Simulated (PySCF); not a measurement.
# Electric field gradients of (H2In-mu-PH2)2

Bonds: In1-P4 2.648 Å, In1-P8 2.653 Å, P4-In5 2.651 Å, In5-P8 2.648 Å. In1 carries H2, H3; P4 carries H9, H10; In5 carries H6, H7; P8 carries H11, H12.

Calculated values (PySCF integrals, density fitting): field gradients with picture change, PBE0/pcSseg-1 (x2c-TZVPall-2c with s functions decontracted on In, pcSseg-1 with s functions decontracted on P), spin–orbit X2C-1e with SNSO screening, isolated molecule, Gaussian nuclear model, structure from PBE0-D3(BJ)/def2-SVP.

Quadrupole moments (barn): 115In 0.77.

(1) Give Vzz, the asymmetry η and eQq/h.

(2) What do the heavy atoms' gradients become without picture change?

Answers

(1) 
| nucleus | atoms | Vzz (au) | η | eQq/h (MHz) |
| --- | --- | --- | --- | --- |
| 115In | In1/In5 | -3.675 | 0.62 | -664.9 |

(2) 
```
  atoms  with picture change  without
In1/In5               -3.675   -4.066
```

Vzz in au. Without picture change the untransformed operator acts on decoupled orbitals, whose amplitude near the nucleus is too large.

Run time: the PySCF run behind this (12 atoms in its input) needed 9.2 min on one thread of Arm Neoverse V1, with a peak memory of 1.9 GiB. The host was shared with other jobs, which can slow a run.
